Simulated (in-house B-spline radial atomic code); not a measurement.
# PBEsol excitations of Lv V (Lv4+)

Method: PBEsol. Computed with an all-electron radial atomic-structure program (B-spline basis): linear response of the closed shell [Rn] 5f14 6d10 7s2 with the functional's adiabatic kernel; scalar-relativistic (spin-free one-electron X2C), finite nucleus, no spin-orbit coupling, no double excitations, S, P, D and F terms only; shells from n = 5 respond. Only terms of natural parity with L up to 3 were computed.

The configuration is carried over from the isoelectronic series.

Spin-orbit coupling is strong here, so these LS terms don't match observed levels.

Command:
```bash
python run_td.py task.json out
```
Settings (radii: box in bohr, nucleus in fm):
```
Z                        116
electrons                112
configuration            [Rn] 5f14 6d10 7s2
hamiltonian              x2c
method                   pbesol
box_radius               19.1
rms_radius               6.12259
intervals                70
```

Time taken, with all properties: 1.9 s on 1 thread of Intel(R) Xeon(R) 6975P-C (Granite Rapids) (shared host).

The lowest states, in the order of their Tamm-Dancoff energies; the method's threshold (minus the highest occupied level) is 56.75 eV. Labels give the largest channel, * marks a mixed state, and oscillator strengths are full-response dipole values. Semilocal kernels can invert the small singlet-triplet splittings of Rydberg terms. Energies in eV:

```tsv
state	full response	Tamm-Dancoff	oscillator strength
7s → 7p 3P	?	?	-
7s → 7p 1P	21.120	21.352	1.22
6d → 7p 3P	25.797	25.827	-
6d → 7p 3F	25.895	25.921	-
6d → 7p 1F	26.502	26.508	-
6d → 7p 1P	27.781	27.994	1.7
7s → 8s 3S	32.99	32.99	-
7s → 8s 1S	33.54	33.57	-
7s → 7d 3D	34.61	34.62	-
7s → 7d 1D	34.90	34.90	-
7s → 6f 3F	35.51	35.54	-
7s → 6f 1F	?	?	-
7s → 8p 3P	39.14	39.15	-
7s → 8p 1P	39.38	39.39	0.0131
6d → 8s 3D	39.74	39.74	-
6d → 8s 1D	39.93	39.94	-
6d → 7d 3S	40.99	41.01	-
6d → 7d 3D	41.42	41.42	-
6d → 7d 1D	41.70	41.71	-
6d → 6f 3P	41.96	42.00	-
6d → 6f 3F	42.43	42.45	-
6d → 6f 1F	43.25	43.28	-
```

(1) Where does 7s → 7p 3P lie?

(2) Where does 7s → 6f 1F lie?

(3) How large is the singlet-triplet splitting of 7s → 7p (P terms) in Tamm-Dancoff?

(4) What polarisabilities and dispersion coefficient does the method give?

## Answers

(1) At 18.926 eV in full response, 18.980 eV in Tamm-Dancoff.

(2) At 36.41 eV in full response, 36.43 eV in Tamm-Dancoff.

(3) 2.37 eV, from the unrounded values.

(4) Dipole 7.248 bohr³, quadrupole 15.67 bohr⁵, C6 55.91 hartree·bohr⁶ for two such species.
